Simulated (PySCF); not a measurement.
**TDDFT excited states: C6H10OS**

Species: C₆H₁₀OS.
Geometry (PBE0-D3(BJ)/def2-SVP, Å), atoms numbered from 1 in this order:
```xyz
18
C6H10OS angstrom
C      2.2292   -1.1949   -0.6855
C      0.7436   -1.1946   -0.8115
C     -0.0509   -2.2688   -0.7228
C     -1.5458   -2.3056   -0.7883
C     -2.1993   -0.9738   -1.1388
C     -1.5440    0.1920   -0.4248
S      0.1181    0.4837   -1.1139
O      0.8570    1.3910   -0.1670
H      2.6017   -2.1987   -0.4362
H      2.7099   -0.8619   -1.6209
H      2.5299   -0.4815    0.0973
H      0.4427   -3.2343   -0.5527
H     -1.8608   -3.0814   -1.5068
H     -1.9183   -2.6599    0.1913
H     -2.1412   -0.8026   -2.2286
H     -3.2721   -1.0061   -0.8917
H     -1.3954    0.0273    0.6545
H     -2.0822    1.1404   -0.5678
```

Method used: TDDFT B3LYP/def2-SVPD, vertical, gas phase, core orbitals frozen in the response in PySCF 2.14.0, density-fitted response routines.

Question: List the vertical singlet excitations with oscillator strengths and describe the spectrum.

Answer: 

```csv
state,E (eV),λ (nm),f,"main configurations (H = HOMO, L = LUMO)"
S1,4.67,265.4,0.020,H→L (95%)
S2,5.39,230.2,0.0075,H→L+1 (87%)
S3,5.66,219.0,0.012,"H-1→L (71%), H-2→L (22%)"
S4,5.83,212.6,0.0052,H→L+2 (85%)
S5,6.15,201.4,0.027,H→L+4 (78%)
S6,6.30,196.7,0.027,H→L+3 (80%)
```

The lowest singlet lies at 4.67 eV (265 nm, ultraviolet) and is weak; its leading configuration is HOMO→LUMO (95%). The largest oscillator strength of a single state is 0.027. Löwdin shares by element: HOMO oxygen 47%, sulfur 28%, carbon 13% or more; LUMO carbon 60% or more, sulfur 14% (atoms not listed hold the other 27%). Weighted by f, the mean energy of these states is 5.76 eV. Orbital energies (eV): HOMO-3 -9.57, HOMO-2 -7.57, HOMO-1 -7.24, HOMO -6.27, LUMO -0.62, LUMO+1 0.02, LUMO+2 0.42. The listed states span 1.63 eV, and the widest gap between neighbours is 0.71 eV (S1 to S2). Only the lowest 6 singlets were computed, as vertical energies without vibronic structure.

One conformer stands for the species.

Time and hardware: the TDDFT B3LYP/def2-SVPD run behind this (18 atoms in its input) needed 41 s of wall time on one thread of AMD EPYC 9R14, with a peak memory of 1 GiB. The host was shared with other jobs.
